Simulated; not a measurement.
```yaml
crystal:
  periodic: [false, false, false]
  atoms:
    - {symbol: C, position_ang: [-3.462816, 0.775529, -0.890168]}
    - {symbol: Mo, position_ang: [0.458565, 0.170222, -0.488962]}
    - {symbol: C, position_ang: [1.559023, -1.520473, 2.951293]}
    - {symbol: N, position_ang: [1.384715, -1.827607, -2.893183]}
    - {symbol: N, position_ang: [1.912903, 3.084003, -0.647703]}
    - {symbol: H, position_ang: [-4.090979, 2.010670, 0.647661]}
    - {symbol: H, position_ang: [-3.978071, 1.652226, -2.684000]}
    - {symbol: H, position_ang: [-4.421216, -1.054309, -0.755253]}
    - {symbol: H, position_ang: [0.941562, -0.296596, 4.502574]}
    - {symbol: H, position_ang: [3.595380, -1.801748, 3.112742]}
    - {symbol: H, position_ang: [0.628187, -3.363318, 3.099646]}
    - {symbol: H, position_ang: [2.402725, -2.224601, -4.460794]}
    - {symbol: H, position_ang: [3.108569, 4.329864, -1.466076]}
basis:
  gaussian: {orbitals: def2-SVPD}
hamiltonian: {xc: {name: SPW92}}
accuracy: high
```

```sh
$ dft run in.yaml --threads 4 --pin off --events-out ev --progress --plain --max-ram 11315MiB
```

Output, abridged:

```
Functional definition: SPW92
  name "SPW92"
  cite "Dirac, Proc. Camb. Phil. Soc. 26, 376 (1930) doi:10.1017/S0305004100016108"
  cite "Slater, Phys. Rev. 81, 385 (1951) doi:10.1103/PhysRev.81.385"
  cite "Perdew & Wang, Phys. Rev. B 45, 13244 (1992) doi:10.1103/PhysRevB.45.13244"
  exchange = slater_x
  correlation = pw_c
3924 factors; integrals over basis functions are off by at most 9.0e-8 eV
mean field evaluation 1: about -6817.6946 eV, gradient 1.7e2 eV
mean field evaluation 2: about -5700.3289 eV, gradient 3.5e2 eV
mean field evaluation 4: about -6743.4689 eV, gradient 1.8e2 eV
mean field evaluation 8: about -6937.8513 eV, gradient 5.9e0 eV
mean field evaluation 16: about -6936.1940 eV, gradient 1.8e1 eV
mean field evaluation 32: about -6937.9743 eV, gradient 1.8e-8 eV
mean field -6937.97428374 eV, -254.9658521994 hartree, gradient 1.9e-8 eV, S^2 0.000000; 10 other end points of the search recorded, 0 dependent functions left out
reference -6937.97429129 eV, -254.9658524769 hartree; 24, 24 occupied and 154, 154 virtual orbitals, 3924 factors
Total energy: -6937.97429129 eV, -254.9658524769 hartree
```

**Question.** Something in this input is off. What?

**Answer.** The coordinates are in bohr but typed as ångström. The run converged. The result belongs to that input, not to the molecule as meant.
